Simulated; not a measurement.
Gas-phase electronic energies from the program, PBE0-D4/def2-TZVP geometries. CCSD(T)/CBS adds triple-zeta CCSD(T) − MP2 to the extrapolated MP2 energy (def2 sets, frozen cores). This one scheme is used for every species. DFT in def2-TZVPP. B3LYP here is the variant with VWN-RPA as its local correlation; programs differ in this. Elements past krypton have def2 core potentials. For Sb outer-core shells are correlated without core-valence functions, which leaves a few kJ/mol of doubt a bond. One conformer a species, not always the lowest.

Consider the ligand exchange at the Si–C bond: `N[SiH](F)CCl` + `[OH][SbH2]` → `N[SiH](F)[O][SbH2]` + `CCl`.

`N[SiH](F)CCl`:

Z-matrix (Å, degrees):
```
Si
F 1 1.607
C 1 1.873 2 103.7
N 1 1.689 2 113.8 3 120.2
H 1 1.477 2 106.8 3 -119.8
Cl 3 1.784 1 110.5 2 -171.4
H 3 1.092 1 111.9 2 68.4
H 3 1.091 1 111.1 2 -52.0
H 4 1.005 1 123.9 2 -76.6
H 4 1.005 1 122.5 2 90.9
```

`[OH][SbH2]`:

```xyz
5

O    -0.683   -0.050   -0.996
Sb    0.788    0.132    0.307
H    -0.348    0.098   -1.883
H    -0.120    1.099    1.392
H     0.361   -1.279    1.180
```

`N[SiH](F)[O][SbH2]`:

Z-matrix (Å, degrees):
```
Si
F 1 1.597
O 1 1.615 2 112.4
N 1 1.707 2 104.0 3 118.4
Sb 1 3.205 2 102.8 3 30.1
H 1 1.476 2 106.5 3 -117.0
H 4 1.007 1 120.1 2 31.4
H 4 1.007 1 120.8 2 178.1
H 5 1.714 1 115.9 2 -115.2
H 5 1.718 1 93.5 2 152.7
```

`CCl`:

```xyz
5

C     0.109   -0.014    0.096
Cl   -1.211    0.157   -1.075
H    -0.273    0.220    1.087
H     0.905    0.676   -0.174
H     0.471   -1.039    0.065
```

| level | ΔE (kJ/mol) | difference from CCSD(T)/CBS |
| --- | --- | --- |
| PBE-D4 | -125.5 | 13.5 |
| r2SCAN-D4 | -138.0 | 1.0 |
| PBE0-D4 | -131.5 | 7.5 |
| B3LYP-D4 | -140.4 | -1.4 |
| ωB97X-V | -136.5 | 2.5 |
| ωB97M-V | -136.7 | 2.3 |
| B2PLYP | -140.6 | -1.6 |
| PBE | -123.8 | 15.2 |
| r2SCAN | -137.7 | 1.3 |
| MP2/def2-TZVPP | -142.0 | -3.0 |
| SCS-MP2/def2-TZVPP | -144.2 | -5.2 |
| CCSD/def2-TZVPP | -142.8 | -3.8 |
| MP2/def2-QZVPP | -141.4 | -2.4 |
| HF/CBS(def2) | -157.2 | -18.2 |
| MP2/CBS(def2) | -140.2 | -1.2 |
| CCSD/CBS(def2) | -141.0 | -2.0 |
| CCSD(T)/CBS | -139.0 | 0 |

Largest T1 diagnostic among the species: 0.014.

From PBE to PBE0 (25 % exact exchange), in def2-TZVPP and without D4, ΔE moves by −6.1 kJ/mol. In def2-TZVPP, CCSD(T) changes the Hartree–Fock value by +14.8 kJ/mol (the triples alone add +2.0 kJ/mol) and MP2 changes it by +13.6 kJ/mol.

CCSD(T)/CBS has its own doubt, a few kJ/mol and more with outer-core shells, so smaller differences from it don't rank the levels.

Wall times of runs on species here (5 to 10 atoms): PBE-D4/def2-TZVPP single point (4 runs), 1.2 to 3.1 s each on 2 to 4 threads; B3LYP-D4/def2-TZVPP single point (4 runs), 1.4 to 6 s each on 2 to 4 threads; B97M-V/def2-TZVPP single point (3 runs), 4.3 to 11 s each on 2 to 4 threads; MP2/def2-QZVPP single point (3 runs), 4.6 to 25 s each on 2 to 4 threads; CCSD(T)/def2-QZVPP single point, 28 s on 2 threads; CCSD(T)/def2-TZVPP single point (4 runs), 3 s to 5.7 min each on 2 to 4 threads. The processor was Arm Neoverse V1 (where recorded). Some hosts were shared, so the times are rough. The program was a development build.
